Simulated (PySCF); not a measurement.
# Calculated NMR parameters of C=CO/C=C/C(=C)[SiH3]

```
Formula                               : C6H10OSi
SMILES                                : C=CO/C=C/C(=C)[SiH3]
InChI                                 : InChI=1S/C6H10OSi/c1-3-7-5-4-6(2)8/h3-5H,1-2H2,8H3/b5-4+
Point group of the computed structure : Cs
Degrees of unsaturation               : 3
Carbon signals                        : 6
Proton signals                        : 8
```

Structure with atom numbers: `[CH2:1]=[CH:2][O:3]/[CH:4]=[CH:5]/[C:6](=[CH2:7])[SiH3:8]` (H(Xn): hydrogen on atom n). Ha(C7) is cis to C5; Ha(C1) is cis to O3; Hb(C7) is trans to C5; Hb(C1) is trans to O3.

[PySCF 2.14.0 with density-fitted response routines: shielding tensors at PBE0/pcSseg-1 (GIAO); coordinates at the GFN2-xTB level; one computed conformer; rapidly exchanging positions averaged; in vacuum; non-relativistic Hamiltonian]

δ = σ(ref) − σ, references computed at the same level: ¹H (σ = 31.72 ppm) and ¹³C (σ = 186.93 ppm) and ²⁹Si (σ = 349.16 ppm) against TMS; ¹⁷O (σ = 336.08 ppm) vs H2O.

```tsv
carbon	δC, type	δH (multiplicity)	HMBC from (2–3 bonds)	span of the C tensor (ppm)
C1	97.6, CH2	Hb(C1) 4.50 (m); Ha(C1) 4.89 (m)	H(C2)	178
C2	157.4, CH	6.59 (m)	H(C4), Ha(C1), Hb(C1)	162
C4	155.7, CH	6.63 (d)	H(C2), H(C5)	134
C5	123.5, CH	6.37 (d)	H(C4), Ha(C7), Hb(C7), H(Si8)	153
C6	142.6, C	–	H(C4), H(C5), Ha(C7), Hb(C7), H(Si8)	241
C7	137.0, CH2	Ha(C7) 6.06 (br s); Hb(C7) 5.70 (br s)	H(C5), H(Si8)	204
```

Other nuclei:
| atoms | nucleus | environment | δ (ppm) | σ (ppm) |
| --- | --- | --- | --- | --- |
| H(Si8) | ¹H | hydrogen on a silicon bonded to C | 4.19 | 27.52 |
| Si8 | ²⁹Si | silicon bonded to C, 3 H | -75.1 | 424.3 |
| O3 | ¹⁷O | ether oxygen | 201.0 | 135.1 |

- Carbon types of the structure: 1 × C, 3 × CH, 2 × CH2, leaving 3 H on heteroatoms.
- δC 157.4, 155.7: alkene carbon bearing oxygen; an sp2 carbon further deshielded by the attached heteroatom.
- δC 142.6: fully substituted alkene carbon; an sp2 carbon of a C=C bond.
- δC 137.0: terminal =CH2 carbon; as expected for a trigonal carbon in a double bond.
- δC 123.5, 97.6: β carbon of an enol-ether or enamine type C=C.
- δH 6.06, 5.70: hydrogen on a terminal =CH2 carbon; olefinic region.

Shifts are as computed. Against solution values, carbons near 30 ppm lie about +3 ppm off and those near 130 ppm about +5 ppm. Of 1309 compounds with measured shifts, 239 miss one by over three times the rms of a fit or turn the order of signals round; such compounds aren't used in these exercises. Experimental scales use liquid or dissolved standards, which lie at an offset from isolated H2O (liquid H2O: subtract about 36 ppm). No couplings were computed; multiplicities are counted from neighbouring protons, with m where these are inequivalent, close in shift, in a saturated or five-membered ring or joined by F or P, and br s for small geminal =CH2 splittings.

Cost: the PBE0/pcSseg-1 NMR shielding run behind this (18 atoms in its input) needed 59 s of wall time on one thread of Arm Neoverse N1, with a peak memory of 0.84 GiB. The host was shared, so the time is rough.
